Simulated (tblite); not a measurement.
C9H13P.
SMILES with atom numbers: `[CH:1]#[C:2][CH2:3][P:4]([CH2:5][C:6]#[CH:7])[CH:8]([CH3:9])[CH3:10]` (hydrogens: H11 on C1; H12, H13 on C3; H14, H15 on C5; H16 on C7; H17 on C8; H18, H19, H20 on C9; H21, H22, H23 on C10)

Structure used (GFN2-xTB), in Å, numbered top down from 1:
```
atom  x, y, z in Å
C1     3.620    1.048    1.308
C2     2.427    0.986    1.235
C3     0.994    0.896    1.105
P4     0.531    0.723   -0.705
C5     1.287   -0.978   -0.958
C6     0.776   -1.988   -0.070
C7     0.321   -2.795    0.690
C8    -1.274    0.248   -0.472
C9    -1.813   -0.335   -1.775
C10   -2.075    1.484   -0.073
H11    4.663    1.109    1.397
H12    0.538    1.811    1.492
H13    0.616    0.031    1.661
H14    1.125   -1.268   -2.000
H15    2.363   -0.850   -0.800
H16   -0.056   -3.527    1.341
H17   -1.343   -0.509    0.319
H18   -1.652    0.359   -2.599
H19   -1.327   -1.278   -2.012
H20   -2.883   -0.519   -1.690
H21   -1.985    2.255   -0.836
H22   -1.729    1.894    0.874
H23   -3.129    1.231    0.034
```

All values are computed: GFN2-xTB (tblite) harmonic vibrations without scaling, gas phase. The method is semi-empirical: single wavenumbers can be off by several per cent or more. One conformer, not necessarily the lowest.

Harmonic wavenumbers (cm⁻¹): 30.6, 49.3, 75.8, 96.7, 117.8, 164.9, 195.2, 202.5, 222.4, 256.2, 287.9, 295.4, 299.1, 312.4, 387.4, 404.2, 442.5, 613.8, 624.1, 634.2, 637.9, 657.0, 703.7, 736.3, 774.0, 837.8, 930.0, 938.9, 982.0, 1001.8, 1006.4, 1043.4, 1100.8, 1110.3, 1131.4, 1166.9, 1176.7, 1196.1, 1238.9, 1289.3, 1390.2, 1402.7, 1409.2, 1419.6, 1490.1, 1498.6, 1499.9, 1508.9, 2277.5, 2285.6, 2891.4, 2911.5, 2923.3, 2940.0, 2941.4, 3007.8, 3011.0, 3015.1, 3020.9, 3028.5, 3034.1, 3395.7, 3400.2.

A = 1451, B = 877.0, C = 668.9 MHz; mass 152.075 u (most abundant isotopes); point group C1, symmetry number 1.

Question: What is the zero-point energy?

Answer: ½Σν̃ = 40538 cm⁻¹ = 115.90 kcal/mol.

Question: Entropy at 273.15 K, 1 bar (ideal gas, RRHO, classical rotation)?

Answer: Translation 40.56, rotation 30.05, vibration 40.64: S = 111.2 cal/(mol K).

Question: And Cp and H(273.15 K) − H(0)?

Answer: Cp = 47.50 cal/(mol K), of which vibrations give 39.56 (their classical limit is 63 R = 125.2); H(273.15 K) − H(0) = 7.91 kcal/mol without the zero-point energy, 5.74 from vibrations.

Question: Which modes carry the vibrational entropy at 273.15 K?

Answer: 30.6 cm⁻¹: 5.62; 49.3 cm⁻¹: 4.67; 75.8 cm⁻¹: 3.82; 96.7 cm⁻¹: 3.35; 117.8 cm⁻¹: 2.97; 164.9 cm⁻¹: 2.33 cal/(mol K); the other 57 give 17.88 together.

Question: What must be added to the electronic energy to get the Gibbs energy at 273.15 K and 1 bar?

Answer: ZPE + [H(273.15 K) − H(0)] − T·S = 115.90 + 7.91 − 30.39 = 93.42 kcal/mol.

Question: Blend soft modes into free rotors: weight 1/[1 + (100 cm⁻¹/ν̃)⁴] for the oscillator and the rest for a rotor with moment μB/(μ + B), μ = h/(8π²ν), B = 10⁻⁴⁴ kg m². What vibrational entropy results?

Answer: 36.89 cal/(mol K) in place of 40.64, which changes −T·S at 273.15 K by +1.02 kcal/mol.

Question: How do the functions run with temperature in this model?

Answer: 
| T (K) | S (cal/(mol K)) | Cp (cal/(mol K)) | H − H(0) (kcal/mol) | G − H(0) (kcal/mol) | ln q(vib) |
| --- | --- | --- | --- | --- | --- |
| 50 | 62.7 | 15.9 | 0.57 | -2.56 | 1.05 |
| 100 | 76.4 | 24.6 | 1.59 | -6.05 | 2.96 |
| 298.15 | 115.5 | 50.5 | 9.14 | -25.31 | 10.84 |
| 373.15 | 127.8 | 59.0 | 13.25 | -34.44 | 13.66 |
| 500 | 146.8 | 71.2 | 21.54 | -51.88 | 18.26 |
| 750 | 179.2 | 88.3 | 41.63 | -92.77 | 26.67 |
| 1000 | 206.3 | 99.9 | 65.24 | -141.05 | 34.25 |

q(vib) and H(0) count from the zero-point level.

Hindered rotation and anharmonicity are outside this model. Other conformers, if any are populated, would add a mixing term that is left out. The structure is chiral; the term R ln 2 for an equal mix with its mirror image is left out.
